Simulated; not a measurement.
Consider the cleavage of the Si–Ga bond: `[F][GaH][SiH3]` + `[CH3][AlH][SiH2]S` → `[CH3][AlH][SiH2]S[SiH3]` + `[F][GaH2]`.

Computed with an electronic-structure code on PBE0-D4/def2-TZVP structures; ΔE is electronic, products minus reactants. CCSD(T)/CBS is the MP2 limit (def2-TZVPP, def2-QZVPP) plus CCSD(T) − MP2 in def2-TZVPP, frozen cores. Functionals use def2-TZVPP. B3LYP here is the variant with VWN-RPA as its local correlation; programs differ in this. For Ga outer-core shells are correlated without core-valence functions, which leaves a few kJ/mol of doubt a bond. Scalar relativity is left out up to krypton. Each species was taken in one conformer, which may not be the lowest. Close contacts that the SMILES don't draw, and that count in the energies: H···Al 1.98 Å in `[CH3][AlH][SiH2]S[SiH3]`.

CCSD(T)/CBS gives -0.62 eV.

Another level gave -0.73 eV. Which?
A. ωB97M-V/def2-TZVPP
B. PBE-D4/def2-TZVPP
C. B3LYP-D4/def2-TZVPP
D. MP2/def2-TZVPP

D. MP2/def2-TZVPP -0.73, PBE-D4 -0.60, B3LYP-D4 -0.56, ωB97M-V -0.67 eV.

Largest T1 diagnostic among the species: 0.014.

From PBE to PBE0 (25 % exact exchange), in def2-TZVPP and without D4, ΔE moves by −0.04 eV. In def2-TZVPP, CCSD(T) changes the Hartree–Fock value by −0.21 eV (the triples alone add −0.06 eV) and MP2 changes it by −0.34 eV. The D4 term adds −0.16 eV with B3LYP and −0.09 eV with PBE0; it sums over pairs of atoms, weighted by their polarisabilities, and B3LYP, whose exchange is more repulsive, gets the larger term.

CCSD(T)/CBS has its own doubt, a few kJ/mol and more with outer-core shells, so smaller differences from it don't rank the levels.

Wall times of runs on species here (4 to 14 atoms): PBE-D4/def2-TZVPP single point (4 runs), 1.3 to 3.6 s each on 2 to 4 threads; B97M-V/def2-TZVPP single point (3 runs), 4.1 to 8.5 s each on 2 to 4 threads; MP2/def2-QZVPP single point (3 runs), 8.5 to 33 s each on 4 threads; CCSD(T)/def2-TZVPP single point (4 runs), 6.5 s to 14 min each on 2 to 4 threads. They ran on Arm Neoverse V1 or Arm Neoverse V2 (where recorded). Some hosts were shared with other jobs. The program was a development build.
